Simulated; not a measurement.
Reaction (cleavage of the Si–Si bond): `C[SiH2][SiH](C)F` + H–F → `C[SiH](F)F` + `C[SiH3]`

Isolated molecules relaxed with PBE0-D4/def2-TZVP; ΔE leaves out vibrations. CCSD(T)/CBS is the MP2 limit (def2-TZVPP, def2-QZVPP) plus CCSD(T) − MP2 in def2-TZVPP, frozen cores. This one scheme is used for every species. Functionals use def2-TZVPP. B3LYP here is the variant with VWN-RPA as its local correlation; programs differ in this. HSE06 is defined as in plane-wave codes. Each species was taken in one conformer, which may not be the lowest.

`C[SiH2][SiH](C)F`:

Z-matrix (Å, degrees):
```
C
Si 1 1.876
H 1 1.092 2 110.9
H 1 1.092 2 110.5 3 120.1
H 1 1.092 2 110.7 3 -120.2
Si 2 2.346 1 112.0 3 -179.5
H 2 1.493 1 110.4 3 60.5
H 2 1.492 1 110.4 3 -57.7
F 6 1.614 2 108.2 1 55.5
C 6 1.861 2 113.4 1 176.0
H 6 1.492 2 110.5 1 -60.4
H 10 1.093 6 110.8 2 -178.1
H 10 1.092 6 111.3 2 -57.3
H 10 1.094 6 110.0 2 62.4
```

H–F:

```xyz
2

F    -0.142    0.415    0.140
H     0.142   -0.415   -0.140
```

`C[SiH](F)F`:

Cartesian coordinates in Å:
```
C -0.856 -0.079 -0.488
Si 0.732 0.021 0.436
F 0.662 1.201 1.501
F 1.917 0.374 -0.564
H -1.068 0.864 -0.996
H -1.683 -0.297 0.192
H -0.813 -0.872 -1.239
H 1.108 -1.211 1.158
```

`C[SiH3]`:

```xyz
8

C    -0.232    0.946    0.160
Si    0.207   -0.847   -0.143
H    -1.094    1.241   -0.442
H     0.604    1.599   -0.102
H    -0.477    1.113    1.211
H    -0.933   -1.735    0.212
H     1.381   -1.247    0.680
H     0.544   -1.072   -1.575
```

```
             level  ΔE (kJ/mol)  difference from CCSD(T)/CBS
       LDA (SPW92)       -153.5                         13.9
            PBE-D4       -145.4                         22.0
         revPBE-D4       -142.9                         24.5
           BLYP-D4       -163.5                          3.9
         r2SCAN-D4       -169.9                         -2.5
            B97M-V       -174.8                         -7.4
           PBE0-D4       -151.9                         15.5
        r2SCANh-D4       -170.1                         -2.7
        r2SCAN0-D4       -170.6                         -3.2
          HSE06-D4       -151.7                         15.7
          BHLYP-D4       -178.2                        -10.8
      CAM-B3LYP-D4       -178.4                        -11.0
           ωB97X-V       -169.5                         -2.1
           ωB97M-V       -175.3                         -7.9
               PBE       -151.8                         15.6
            revPBE       -151.3                         16.1
              BLYP       -175.0                         -7.6
            r2SCAN       -172.0                         -4.6
              PBE0       -158.0                          9.4
             B3LYP       -178.5                        -11.1
           r2SCANh       -172.4                         -5.0
           r2SCAN0       -173.2                         -5.8
             HSE06       -157.6                          9.8
             BHLYP       -188.4                        -21.0
         CAM-B3LYP       -185.0                        -17.6
           LC-ωPBE       -166.6                          0.8
RPA@PBE/def2-TZVPP       -170.2                         -2.8
       HF/def2-SVP       -187.1                        -19.7
      MP2/def2-SVP       -173.2                         -5.8
     CCSD/def2-SVP       -170.4                         -3.0
  CCSD(T)/def2-SVP       -167.6                         -0.2
    MP2/def2-TZVPP       -174.4                         -7.0
SCS-MP2/def2-TZVPP       -180.2                        -12.8
   CCSD/def2-TZVPP       -174.5                         -7.1
CCSD(T)/def2-TZVPP       -170.1                         -2.7
     HF/def2-QZVPP       -204.2                        -36.8
    MP2/def2-QZVPP       -173.7                         -6.3
SCS-MP2/def2-QZVPP       -179.4                        -12.0
     MP2/CBS(def2)       -171.7                         -4.3
    CCSD/CBS(def2)       -171.8                         -4.4
       CCSD(T)/CBS       -167.4                            0
```

Largest T1 diagnostic among the species: 0.011.

From PBE to PBE0 (25 % exact exchange), in def2-TZVPP and without D4, ΔE moves by −6.2 kJ/mol. In def2-TZVPP, CCSD(T) changes the Hartree–Fock value by +31.7 kJ/mol (the triples alone add +4.4 kJ/mol) and MP2 changes it by +27.5 kJ/mol.

CCSD(T)/CBS has its own doubt, a few kJ/mol and more with outer-core shells, so smaller differences from it don't rank the levels.

Wall-clock times of runs on species here (2 to 14 atoms): CCSD(T)/def2-QZVPP single point, 0.75 s on 2 threads; LC-wPBE/def2-TZVPP single point (2 runs), 0.75 to 1.8 s each on 4 threads; CCSD(T)/def2-SVP single point (4 runs), 0.15 to 3.3 s each on 2 to 4 threads; r2SCAN0-D4/def2-TZVPP single point (4 runs), 0.45 to 5.5 s each on 2 to 4 threads; wB97M-V/def2-TZVPP single point (4 runs), 0.55 to 10 s each on 2 to 4 threads; PBE0-D4/def2-TZVP vibrational analysis (4 runs), 1.2 s to 2.1 min each on 2 to 4 threads. They ran on various AMD EPYC and Arm Neoverse processors (where recorded). Some hosts were shared, and the program was a development build.
